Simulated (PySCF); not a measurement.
Bonds: Mo1-Se2, Mo1-C11, Mo1-C13, Mo1-C15, Mo1-C17, Mo1-C19, Se2-C3, Se2-C4, C11-O12, C13-O14, C15-O16, C17-O18, C19-O20. C3 carries H5, H6, H7; C4 carries H8, H9, H10.

Geometry: PBE0-D3(BJ)/def2-SVP; GIAO shifts from PySCF 2.14.0 with density-fitted response routines, gas phase, scalar relativity only through the core potential, averaged over equivalent atoms.

At PBE0/pcSseg-1 (def2-TZVP on Mo) (315 basis functions):
```tsv
atoms	δ (ppm)
Se2	59.3
C11	224.3
C13/C15/C17/C19	219.0
C3/C4	25.5
H5/H6/H7/H8/H9/H10	2.01
O12	428.0
O14/O16/O18/O20	420.6
```

Shifts are taken against calculated references (same method and geometry level): ⁷⁷Se (σ = 1769.71 ppm) vs Me2Se; ¹³C (σ = 184.41 ppm) and ¹H (σ = 31.27 ppm) against TMS; ¹⁷O (σ = 334.56 ppm) against H2O.

What do these become at wB97X-D/pcSseg-1 (def2-TZVP on Mo)?

Results:


```csv
atoms,δ at wB97X-D/pcSseg-1 (def2-TZVP on Mo),change
Se2,45.1,-14.2
C11,227.3,+3.0
C13/C15/C17/C19,221.3,+2.3
C3/C4,24.3,-1.2
H5/H6/H7/H8/H9/H10,1.95,-0.06
O12,429.4,+1.4
O14/O16/O18/O20,421.8,+1.2
```

Chemical shifts δ = σref − σ; ⁷⁷Se (σ = 1763.06 ppm) vs Me2Se; ¹³C (σ = 184.54 ppm) and ¹H (σ = 31.38 ppm) against TMS; ¹⁷O (σ = 333.19 ppm) against H2O, all at this level.

The largest change is at Se2 (selenium bonded to 2 C, Mo). Cost: 315 basis functions. The order of the carbon signals is the same at both levels.

Mo is described by an effective core potential, so it has no shielding of its own here; spin–orbit effects on the atoms bonded to it, which can be large, are absent, and the values of these neighbours are rough. Relativistic effects, spin–orbit coupling among them, are left out; they matter for Se and for the light atoms bonded to it. Unscaled 17O shifts of doubly bonded oxygen tend to come out too high, by tens of ppm or more. Experimental scales use liquid or dissolved standards, which lie at an offset from isolated H2O (liquid H2O: subtract about 36 ppm).

Wall times with 20 atoms in the input: wB97X-D/pcSseg-1 Mo:def2-TZVP NMR shielding, 62 s; PBE0/pcSseg-1 Mo:def2-TZVP NMR shielding, 63 s. They ran on 2 threads of AMD EPYC 9B45. This isn't a like-for-like benchmark. The hosts were shared with other jobs, which can slow a run.
